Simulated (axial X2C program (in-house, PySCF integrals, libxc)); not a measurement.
**Levels of CnH by electron attachment to CnH⁺ (EOM-EA-CCSD)**

Calculated with an axial X2C code built on PySCF integrals: two-component X2C with atomic mean-field Coulomb and Gaunt terms, Gaussian nuclei, basis Cn dyall-acv3z, H dyall-av3z with contracted cores.

R = 1.724 Å (1.045 times 1.650 Å, the PBE0 minimum at charge 0 for the lowest determinant).

Levels of CnH obtained by attaching an electron to CnH⁺:

```
  Ω  binding energy (eV)  above lowest (cm⁻¹)                 attached spinor  one-particle weight
1/2                8.704                    0  41% Cn pσ, 20% H sσ, 11% Cn sσ                 0.97
1/2                5.338                27148             71% Cn pπ, 13% H pπ                 0.97
3/2                4.031                37689             84% Cn pπ, 15% H pπ                 0.98
1/2                2.952                46390    44% H sσ, 36% Cn sσ, 9% H pσ                 0.98
```

What is the splitting of the first π pair in the table, and is it regular or inverted?

E(3/2) − E(1/2) = 37689 − 27148 = 10541 cm⁻¹ at EOM-EA-CCSD: regular, Ω = 1/2 lower. Splittings at this level can be off by ten to twenty per cent.

This point took 20 s on 1 thread of Intel(R) Xeon(R) Processor @ 2.30GHz, on a shared host.

Reference electrons by ω block (each with its −ω partner): 1/2: 29, 3/2: 17, 5/2: 8, 7/2: 2. 12 electrons of CnH⁺ correlated (inner shells frozen), 92 natural virtual spinors (a truncated set); levels can be off by some tenths of an eV. Roots sought by Ω: (1/2: 5, 3/2: 4, 5/2: 2, 7/2: 1); rows need 60 % one-particle weight and stop where some Ω has no more roots. Missing are any skipped roots, higher Ω and states of a further excitation; these come out far too high here and may in truth be low or lowest. T1 of the reference 0.021 (Lee–Taylor). The reference was not checked to be the lowest state of its species. Number of frozen shells: Cn 6 s, 5 p, 3 d, 2 f; H none.
